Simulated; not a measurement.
All-electron atom: Bh IV in [Rn] 5f14 6d4.

All-electron calculation, scalar-relativistic Kohn-Sham, r2SCAN, spin-polarised, spherical densities, finite nucleus; open shells are filled with parallel spins first (spin-orbit coupling, left out, can overturn this in heavy ions); meta-GGA in the generalised Kohn-Sham scheme; Fermi nuclear charge, rms radius 5.97 fm (estimated from 0.836 A^(1/3) + 0.57 fm). Program: a radial shooting solver on a logarithmic mesh with Libxc functionals.

Energy parts (hartree):
| part | energy |
|---|---|
| total | -41483.1583 |
| kinetic | 52913.1587 |
| electron-nucleus | -108666.2033 |
| Hartree | 14894.1597 |
| exchange-correlation | -624.2734 |

Orbitals (lengths in bohr, moments of r in powers of bohr; <r^-3> diverges for s and p1/2):
orbital  occ.  eigenvalue (hartree)  <r^-3>      <r>      <r^2>   <1/r>
1s up       1             -6249.805       -  0.01069  0.0001649   166.9
1s down     1             -6249.805       -  0.01069  0.0001649   166.9
2s up       1             -1246.643       -  0.04482   0.002411   39.44
2s down     1             -1246.636       -  0.04482   0.002411   39.44
2p up       3             -966.2849   93310  0.04411   0.002397   29.47
2p down     3             -966.2793   93310  0.04411   0.002397   29.47
3s up       1             -331.0311       -   0.1164    0.01558   14.23
3s down     1             -331.0307       -   0.1164    0.01558   14.23
3p up       3             -255.4911   24110   0.1246    0.01807   11.51
3p down     3             -255.4906   24110   0.1246    0.01807   11.51
3d up       5             -204.8983    2256   0.1146    0.01534   10.43
3d down     5             -204.8950    2256   0.1146    0.01534   10.43
4s up       1             -92.96760       -   0.2488    0.06988   6.227
4s down     1             -92.96405       -   0.2488    0.06989   6.227
4p up       3             -68.41914    6860   0.2754    0.08609   5.200
4p down     3             -68.41683    6859   0.2754    0.08609   5.200
4d up       5             -49.05271   601.7   0.2845    0.09296   4.666
4d down     5             -49.04925   601.7   0.2845    0.09295   4.666
4f up       7             -30.41280   140.3   0.2720    0.08551   4.312
4f down     7             -30.40916   140.3   0.2720    0.08550   4.312
5s up       1             -23.63036       -   0.4983     0.2774   2.908
5s down     1             -23.61833       -   0.4984     0.2775   2.908
5p up       3             -15.64382    1854   0.5704     0.3649   2.425
5p down     3             -15.63458    1852   0.5706     0.3651   2.424
5d up       5              -8.75253   141.4   0.6493     0.4780   2.061
5d down     5              -8.74555   141.3   0.6492     0.4777   2.060
5f up       7              -2.41556   21.51   0.8314     0.8167   1.574
5f down     7              -2.39523   21.77   0.8233     0.7974   1.584
6s up       1              -4.71340       -    1.060      1.254   1.273
6s down     1              -4.67364       -    1.050      1.229   1.287
6p up       3              -2.73480   317.7    1.329      1.980  0.9771
6p down     3              -2.63811   335.5    1.306      1.911  0.9977
6d up       4              -1.18510   13.92    1.879      4.007  0.6727
6d down     0              -1.03204   14.68    1.876      4.033  0.6808

The highest occupied level is 6d up at -32.248 eV. The electron density at the nucleus is 2.566e+07 e/bohr^3 (large components only).

Run time: the run behind this took 0.39 s of wall time on one thread (processor not recorded).
